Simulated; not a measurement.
Frontier orbitals of C2H3AlBF, SMILES `F[C]1=C[BH][AlH]1`.

| atom | x (Å) | y (Å) | z (Å) |
| --- | --- | --- | --- |
| F1 | -1.2850 | -1.8488 | 0.7320 |
| C2 | -0.4653 | -0.8727 | 0.3671 |
| C3 | -0.9290 | 0.2483 | -0.2706 |
| B4 | 0.2659 | 1.1668 | -0.5445 |
| Al5 | 1.4278 | -0.3068 | 0.3762 |
| H6 | -1.9860 | 0.3881 | -0.5070 |
| H7 | 0.2283 | 2.2296 | -1.0822 |
| H8 | 2.7433 | -1.0044 | 0.9289 |

The species carries charge 0 and has multiplicity 1. The geometry is a stationary point of PBE0-D4/def2-TZVP. Basis def2-TZVPP.

Orbital energies of one run (eV). Highest occupied ones, from the top: -9.31, -10.69, -10.69, -12.27, -13.31, -15.24, -16.15, -16.50, -17.57, -19.60, -24.78, -37.29, -75.72, -75.80. Empty: 0.11, 0.41, 2.20, 2.46, 3.37, 3.76.

(1) Which functional gave them?
A. ωB97X-V
B. r2SCANh
C. BHLYP
D. HSE06 (plane-wave form)

Answers

(1) A. HOMO energies: ωB97X-V -9.31, HSE06 -6.59, r2SCANh -6.50, BHLYP -8.06 eV.

Wall times of runs on this molecule (8 atoms): PBE0-D4/def2-TZVPP single point, 3.4 s; PBE0-D4/def2-TZVP vibrational analysis, 2.4 min. They ran on 2 threads of Arm Neoverse V1. The hosts were shared with other jobs. The program was a development build.
